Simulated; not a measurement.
Reactions of `C[Si](O)(O)Cl`.

Calculated with an electronic-structure code (gas phase, PBE0-D4/def2-TZVP geometries, no zero-point term in ΔE). CCSD(T)/CBS is the MP2 limit (def2-TZVPP, def2-QZVPP) plus CCSD(T) − MP2 in def2-TZVPP, frozen cores. This one scheme is used for every species, atoms too. Functionals use def2-TZVPP. B3LYP here is the variant with VWN-RPA as its local correlation; programs differ in this. Open shells (•) are unrestricted, without spin–orbit coupling. Spin–orbit coupling would lower the free atoms: a little for Cl, F. One conformer a species, not always the lowest.

| reaction | CCSD(T)/CBS(def2) (eV) |
| --- | --- |
| `C[Si](O)(O)Cl` + `[OH]`• → `[CH2][Si](O)(O)Cl`• + H₂O | -0.71 |
| `C[Si](O)(O)Cl` → Cl• + `C[Si](O)O`• | ? |
| `C[Si](O)(O)Cl` → `CCl` + `O[Si]O` | 3.38 |
| `C[Si](O)(O)Cl` + H₂S → `C[Si](O)(S)Cl` + H₂O | 0.48 |
| `C[Si](O)(O)Cl` + H–F → `C[Si](O)(O)F` + HCl | -0.49 |
| `C[Si](O)(O)Cl` + F• → `[CH2][Si](O)(O)Cl`• + H–F | -1.40 |
| `C[Si](O)(O)Cl` + `C[SiH](O)O` → `C[SiH](O)O[Si](C)(O)O` + HCl | -0.21 |
| `C[Si](O)(O)Cl` + `C[SiH2]Cl` → `O[Si](O)(Cl)C[SiH2]Cl` + CH₄ | ? |
| `C[Si](O)(O)Cl` + H₂ → `C[SiH](O)O` + HCl | ? |

**Question.** Fill in the missing values. (An estimate is asked.)

**Answer.** The program gave: `C[Si](O)(O)Cl` → Cl• + `C[Si](O)O`•: +5.31 eV; `C[Si](O)(O)Cl` + `C[SiH2]Cl` → `O[Si](O)(Cl)C[SiH2]Cl` + CH₄: -0.17 eV; `C[Si](O)(O)Cl` + H₂ → `C[SiH](O)O` + HCl: +1.02 eV.

Largest T1 diagnostic: 0.015, for `O[Si]O`.

Wall-clock times of runs on species here (2 to 18 atoms): PBE0-D4/def2-TZVPP single point (18 runs), 0.05 to 7 s each on 2 to 4 threads, plus one NVIDIA H100 GPU for 2 of the runs; MP2/def2-QZVPP single point (8 runs), 3.1 to 19 s each on 2 to 4 threads, plus one NVIDIA H100 GPU for 3 of the runs. They ran on various AMD EPYC and Arm Neoverse processors (where recorded). Some hosts and some GPUs were shared, so the times are rough. The program was a development build.
